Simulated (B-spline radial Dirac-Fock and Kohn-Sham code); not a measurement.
**Levels of muonic ⁵⁹Co**

Nucleus: ⁵⁹Co, Gaussian distribution, rms radius 3.7875 fm (measured, Angeli and Marinova 2013).

Model: the Dirac equation of a negative muon with reduced mass in the field of a spherical finite nucleus, with the Uehling potential to all orders; nuclear polarisation, deformation, hyperfine structure, self-energy, higher-order vacuum polarisation, relativistic recoil and electron screening are left out. Program: an atomic code on a B-spline grid.

```tsv
level	binding (keV)	point nucleus, no QED (keV)	vacuum polarisation (keV)	⟨r⟩ (fm)
1s1/2	1859	2067	12.802	15.7
2s1/2	490.9	518.1	2.137	59.3
2p1/2	519.5	518.1	2.079	46.6
2p3/2	514.7	513.0	2.011	47.2
3s1/2	221.5	229.7	0.655	131.5
3p1/2	230.1	229.7	0.606	117.2
3p3/2	228.7	228.2	0.588	118.0
3d3/2	228.6	228.2	0.453	99.0
3d5/2	228.1	227.7	0.449	99.4
4d3/2	128.5	128.3	0.175	198.4
4d5/2	128.3	128.1	0.174	198.8
4f5/2	128.2	128.1	0.126	170.4
4f7/2	128.1	128.0	0.125	170.6
5f5/2	82.05	81.99	0.058	298.3
5f7/2	82.00	81.94	0.058	298.6
5g7/2	81.98	81.94	0.038	260.7
5g9/2	81.95	81.91	0.038	260.8
6g7/2	56.92	56.90	0.020	417.2
6g9/2	56.91	56.89	0.020	417.4
6h9/2	56.90	56.89	0.012	369.9
6h11/2	56.89	56.87	0.012	370.1
```

Q: By how much does the finite nuclear size lower the 1s binding energy?

A: By 221.0 keV, 10.69 % of the point-nucleus value (point value plus vacuum polarisation less the binding energy). The 1s orbit has ⟨r⟩ = 15.7 fm.

Values without a named source are computed, but for edge energies of neutral atoms, which are taken from tables.
